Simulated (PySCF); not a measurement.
All values below come from PBE-D3(BJ)/def2-TZVP // BP86-D3(BJ)/def2-SVP in PySCF. All species are isolated molecules in the gas phase. One relaxed conformer stands for a flexible species; it need not be the lowest. 

Reference species: [Zr(OCH3)3(H)] (neutral, multiplicity 1).

```json
{
  "coordination_number": "4",
  "mean_distance_from_the_central_atom_to_its_bonded_neighbours": "1.921 Å"
}
```

Changed species: [Zr(OCH3)(H)3] (3 of 4 OCH3 replaced by H; the reference has 1 of 4 OCH3 replaced by H).

Q: Predict the effect on the coordination number and mean distance from the central atom to its bonded neighbours.

A: the coordination number hardly moves; the mean distance from the central atom to its bonded neighbours falls by 0.044 Å, to 1.877 Å.
